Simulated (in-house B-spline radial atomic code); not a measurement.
Successive ionisation energies of fermium; each step leads to the configuration of the next row (after the last: bare). Dirac energy differences include first-order Breit, QED and recoil terms. NIST's values go from ground level to ground level; the uncertainty of those that are theory runs from under 0.1 % in few-electron ions to several per cent in heavy many-electron ones. Computed with a radial B-spline atomic code at the basis-set limit: Dirac-Hartree-Fock, average of the configuration, finite nuclei.

```tsv
ion	configuration	ionisation energy (eV)	tabulated value (eV)	tabulated kind	computed minus tabulated (eV)	highest orbital	largest mean radius (bohr)
Fm80+	[Ar] 3d2	10891.4	11080	tabulated theory	-189	3d5/2	0.13217
Fm81+	[Ar] 3d1	11096.7	11280	tabulated theory	-183	3d5/2	0.13162
Fm82+	[Ne] 3s2 3p6	12375.8	11850	tabulated theory	526	3p3/2	0.13107
Fm83+	[Ne] 3s2 3p5	12562.0	12020	tabulated theory	542	3p3/2	0.13052
Fm84+	[Ne] 3s2 3p4	12749.3	12220	tabulated theory	529	3p3/2	0.13002
Fm85+	[Ne] 3s2 3p3	12937.7	12390	tabulated theory	548	3p3/2	0.12952
Fm86+	[Ne] 3s2 3p2	13127.2	14180	tabulated theory	-1053	3p3/2	0.12902
Fm87+	[Ne] 3s2 3p1	?	?	tabulated theory	?	?	?
Fm88+	[Ne] 3s2	?	?	tabulated theory	?	?	?
Fm89+	[Ne] 3s1	15042.7	15000	tabulated theory	43	3s1/2	0.12037
Fm90+	[He] 2s2 2p6	32331.1	30300	tabulated theory	2031	2p3/2	0.049882
Fm91+	[He] 2s2 2p5	32849.2	30800	tabulated theory	2049	2p3/2	0.049622
Fm92+	[He] 2s2 2p4	33371.3	31300	tabulated theory	2071	2p3/2	0.049364
Fm93+	[He] 2s2 2p3	?	?	tabulated theory	?	?	?
Fm94+	[He] 2s2 2p2	34427.6	38400	tabulated theory	-3972	2p3/2	0.048857
Fm95+	[He] 2s2 2p1	34961.8	39100	tabulated theory	-4138	2p3/2	0.048607
Fm96+	[He] 2s2	39950.5	40000	tabulated theory	-50	2s1/2	0.047827
Fm97+	[He] 2s1	40481.1	40482.2	tabulated theory	-1	2s1/2	0.047654
Fm98+	1s2	158158.0	158171	tabulated theory	-13	1s1/2	0.011943
Fm99+	1s1	160802.3	160808	tabulated theory	-6	1s1/2	0.011881
```

(1) Fill in the row of Fm87+.

(2) Fill in the row of Fm88+.

(3) Fill in the row of Fm93+.

(4) Where is the largest jump?

Where a p, d or f electron is removed, the computed value is a mean over both j, so it misses the tabulated one by a part of the spin-orbit splitting; averaging over terms and missing correlation add to the gap, relatively most at low charge.

Results:

(1) ionisation energy (eV): 13317.7; tabulated value (eV): 14400; computed minus tabulated (eV): -1082; highest orbital: 3p3/2; largest mean radius (bohr): 0.12853.

(2) ionisation energy (eV): 14839.6; tabulated value (eV): 14800; computed minus tabulated (eV): 40; highest orbital: 3s1/2; largest mean radius (bohr): 0.12077.

(3) ionisation energy (eV): 33897.4; tabulated value (eV): 31800; computed minus tabulated (eV): 2097; highest orbital: 2p3/2; largest mean radius (bohr): 0.049109.

(4) From Fm97+ to Fm98+, by a factor of 3.91 (40481 to 158160 eV); the highest orbital goes from 2s1/2 to 1s1/2.

Cost: 20 timed runs behind this needed 0.08 to 0.76 s of wall time each (median 0.43 s), on one thread (processor not recorded).
